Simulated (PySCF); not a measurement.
Ionisation energies (eV) were calculated with PySCF 2.14 by MP2 (valence), UHF, PBE, in another order, as differences of total energies without spin-orbit coupling. The measured values are between term centres (NIST).

```json
{"species": "B⁺ (cc-pVDZ-DK, spin-free X2C)", "measured": "25.155", "A": "23.494", "B": "24.659", "C": "24.378"}
{"species": "Te (cc-pVDZ-PP with ECP28MDF, ECP)", "measured": "8.749", "A": "7.700", "B": "8.665", "C": "8.058"}
{"species": "Sm (cc-pVDZ-X2C, spin-free X2C)", "measured": "5.626", "A": "4.591", "B": "5.618", "C": "5.484"}
{"species": "Eu (cc-pVDZ-X2C, spin-free X2C)", "measured": "5.670", "A": "4.635", "B": "5.666", "C": "5.531"}
{"species": "Gd (cc-pVDZ-X2C, spin-free X2C)", "measured": "6.163", "A": "4.943", "B": "6.130", "C": "5.925"}
{"species": "Yb⁺ (cc-pVDZ-X2C, spin-free X2C)", "measured": "12.179", "A": "11.267", "B": "12.408", "C": "12.053"}
{"species": "Am (cc-pVDZ-X2C, spin-free X2C)", "measured": "5.974", "A": "4.786", "B": "5.826", "C": "5.795"}
{"species": "No (cc-pVDZ-X2C, spin-free X2C)", "measured": "6.626", "A": "5.406", "B": "6.668", "C": "6.509"}
```

**Question.** Which column is which method?

**Answer.** A is UHF (mean error -1.17 eV); B is PBE (mean error -0.06 eV); C is MP2 (valence) (mean error -0.30 eV). Hartree-Fock lacks the correlation of the electron removed and comes out lowest. PBE, with gradient corrections, lies close to experiment on average, with errors of both signs. Valence MP2 in a finite basis recovers only part of the missing correlation, so it stays below experiment on average.
